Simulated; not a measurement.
Basis sets compared for Au(PMe2H)Me (C₃H₁₀AuP). Charge 0, multiplicity 1. Geometry PBE0-D4/def2-SVP. The program on 4 threads of Arm Neoverse V1 on a shared host; times are rough, and most runs start from earlier orbitals.

Cartesian coordinates in Å:
```
Au -0.117 -0.884 1.224
C 1.557 0.741 -1.442
C -1.245 1.419 -1.220
C -0.410 -2.501 2.466
P 0.206 0.922 -0.219
H 0.553 2.161 0.385
H 2.504 0.582 -0.908
H 1.646 1.623 -2.093
H 1.361 -0.149 -2.057
H -1.569 0.560 -1.825
H -2.070 1.689 -0.546
H -1.019 2.269 -1.882
H -0.630 -3.412 1.886
H -1.255 -2.323 3.152
H 0.487 -2.697 3.077
```

In the def2 sets Au takes a core potential; there is no spin–orbit coupling. No other spin state of charge 0 was run. Another isomer (singlet) lies 0.32 eV lower at PBE0-D4/def2-TZVP; other spin states weren't run for this one.

Binding counts from free atoms (Au doublet, C triplet, P quartet, H doublet) in the same basis, without a counterpoise term.

```
           level  functions  energy (Eh)  HOMO (eV)  LUMO (eV)  binding per atom (eV)  wall time
 PBE-D4/def2-SVP        142    -596.9790      -5.26      -0.70                   3.65      1.4 s
PBE0-D4/def2-SVP        142    -596.9899      -6.24       0.02                   3.60      1.9 s
```

(1) Estimate the rows for PBE-D4/def2-TZVP (with forces), PBE0-D4/def2-TZVP.

## Answers

(1) 
```
                         level  functions  energy (Eh)  HOMO (eV)  LUMO (eV)  binding per atom (eV)  wall time
PBE-D4/def2-TZVP (with forces)        230    -597.2473      -5.34      -0.96                   3.65      3.2 s
             PBE0-D4/def2-TZVP        230    -597.2523      -6.29      -0.23                   3.61      3.9 s
```
